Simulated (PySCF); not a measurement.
Correlation energy of Zn³⁺ (zinc, charge +3)

[Ar] 3d9, 2D determinant. Computed with PySCF 2.14 in x2c-TZVPPall with one added diffuse shell each of s, p, d, f type (7s6p5d3f1g, 80 functions), with scalar relativity by spin-free X2C-1e. Frozen: [Ne]; 17 electrons correlated.

```tsv
level	correlation energy (mhartree)
CCSD	-592.08
(T)	-7.69
CCSD(T)	-599.77
```

Diagnostics: T1 = 0.0057, D1 = 0.0110, largest double amplitude 0.013.

Cost of the coupled-cluster step: of the order of 100 core-seconds, for 17 correlated electrons.

Iterations:

```
CC2 = 0
CCSD nocc = (np.int64(9), np.int64(8)), nmo = (75, 75)
frozen orbitals [[0, 1, 2, 3, 4], [0, 1, 2, 3, 4]]
max_cycle = 100
direct = 0
conv_tol = 1e-08
conv_tol_normt = 1e-06
diis_space = 8
diis_start_cycle = 0
Init t2, MP2 energy = -0.627175831152652
Init E_corr(UCCSD) = -0.627175831153337
cycle = 1  E_corr(UCCSD) = -0.577965587231031  dE = 0.0492102439  norm(t1,t2) = 0.0571503
cycle = 2  E_corr(UCCSD) = -0.594522349151102  dE = -0.0165567619  norm(t1,t2) = 0.0179275
cycle = 3  E_corr(UCCSD) = -0.59198204431239  dE = 0.00254030484  norm(t1,t2) = 0.00761072
cycle = 4  E_corr(UCCSD) = -0.59198448801989  dE = -2.4437075e-06  norm(t1,t2) = 0.00111968
cycle = 5  E_corr(UCCSD) = -0.592104508129437  dE = -0.00012002011  norm(t1,t2) = 0.000372991
cycle = 6  E_corr(UCCSD) = -0.592085676757265  dE = 1.88313722e-05  norm(t1,t2) = 0.000144804
cycle = 7  E_corr(UCCSD) = -0.592076874963352  dE = 8.80179391e-06  norm(t1,t2) = 4.69316e-05
cycle = 8  E_corr(UCCSD) = -0.59208133927309  dE = -4.46430974e-06  norm(t1,t2) = 1.88924e-05
cycle = 9  E_corr(UCCSD) = -0.592080997127091  dE = 3.42145999e-07  norm(t1,t2) = 4.40263e-06
cycle = 10  E_corr(UCCSD) = -0.592080758611006  dE = 2.38516085e-07  norm(t1,t2) = 1.54017e-06
cycle = 11  E_corr(UCCSD) = -0.592080839310465  dE = -8.0699459e-08  norm(t1,t2) = 6.6478e-07
cycle = 12  E_corr(UCCSD) = -0.592080843353197  dE = -4.04273182e-09  norm(t1,t2) = 2.59255e-07
UCCSD converged
E(UCCSD) = -1792.581088162462  E_corr = -0.5920808433531966
UCCSD(T) correction = -0.00768841728470844
```

This basis was not built for core-valence correlation, so the inner-shell part is incomplete.
